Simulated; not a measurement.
`[AlH2][CH2][SiH2][SiH3]` + `SC1O[SiH2]1` → `[AlH2][CH]1O[SiH2]1` + `[SiH3][SiH2]CS`  (redistribution)

Calculated with an electronic-structure code (gas phase, PBE0-D4/def2-TZVP geometries, no zero-point term in ΔE). CCSD(T)/CBS is the MP2 limit (def2-TZVPP, def2-QZVPP) plus CCSD(T) − MP2 in def2-TZVPP, frozen cores. DFT in def2-TZVPP. Each species was taken in one conformer, which may not be the lowest.

`[AlH2][CH2][SiH2][SiH3]`:

```xyz
13

Al    1.004    1.201    0.830
C     1.425   -0.513   -0.064
Si   -0.031   -0.880   -1.162
Si   -1.774   -0.084    0.189
H     1.147    1.340    2.406
H     0.838    2.483   -0.096
H     1.542   -1.302    0.686
H     2.351   -0.457   -0.646
H    -0.249   -2.301   -1.555
H    -0.007   -0.052   -2.398
H    -2.262   -1.043    1.216
H    -1.057    0.983    1.018
H    -2.926    0.625   -0.424
```

`SC1O[SiH2]1`:

Z-matrix (Å, degrees):
```
C
O 1 1.471
Si 1 1.812 2 59.7
S 1 1.769 2 117.1 3 -111.5
H 1 1.087 2 111.5 3 114.4
H 3 1.476 1 121.2 2 -101.5
H 3 1.478 1 121.6 2 100.3
H 4 1.347 1 97.7 2 -76.1
```

`[AlH2][CH]1O[SiH2]1`:

Cartesian coordinates in Å:
```
Al -0.434 -0.286 -1.681
C -0.388 0.626 0.025
O 0.909 1.203 0.505
Si 0.538 -0.133 1.404
H 0.927 -0.737 -2.355
H -1.850 -0.661 -2.293
H -1.235 1.225 0.369
H 1.395 -1.324 1.217
H 0.140 0.088 2.810
```

`[SiH3][SiH2]CS`:

```xyz
12

Si    0.156    0.860    1.974
Si    0.071   -0.670    0.200
C     0.063    0.207   -1.467
S    -0.064   -0.956   -2.851
H     0.156    0.151    3.282
H     1.390    1.688    1.883
H    -1.020    1.771    1.929
H     1.235   -1.593    0.261
H    -1.176   -1.481    0.306
H    -0.721    0.965   -1.526
H     1.019    0.719   -1.606
H    -1.109   -1.660   -2.385
```

| level | ΔE (kJ/mol) |
| --- | --- |
| r2SCAN-D4 | 37.7 |
| MP2/CBS(def2) | 33.1 |

Task: What does CCSD(T)/CBS give? (Best estimate.)

Result: Computed: +30.6 kJ/mol. The listed levels differ from it by 7.1, 2.5 kJ/mol.

Largest T1 diagnostic among the species: 0.015.

In def2-TZVPP, CCSD(T) changes the Hartree–Fock value by +16.7 kJ/mol (the triples alone add +2.5 kJ/mol) and MP2 changes it by +19.2 kJ/mol. The D4 term adds +6.5 kJ/mol with B3LYP and +3.3 kJ/mol with PBE0; it sums over pairs of atoms, weighted by their polarisabilities, and B3LYP, whose exchange is more repulsive, gets the larger term.

CCSD(T)/CBS has its own doubt, a few kJ/mol and more with outer-core shells, so smaller differences from it don't rank the levels.

B3LYP here is the variant with VWN-RPA as its local correlation; programs differ in this.

Wall-clock times of runs on species here (8 to 13 atoms): PBE0-D4/def2-TZVPP single point (4 runs), 2 to 3.9 s each; r2SCAN-D4/def2-TZVPP single point (4 runs), 2.5 to 7 s each; MP2/def2-QZVPP single point (4 runs), 14 to 28 s each; PBE0-D4/def2-TZVP relaxation (4 runs), 14 to 45 s each; CCSD(T)/def2-TZVPP single point (4 runs), 53 s to 2.3 min each; PBE0-D4/def2-TZVP vibrational analysis (3 runs), 1.7 to 3.1 min each. They ran on 2 to 4 threads of various Arm Neoverse and Intel Xeon processors. The hosts were shared, and the program was a development build.
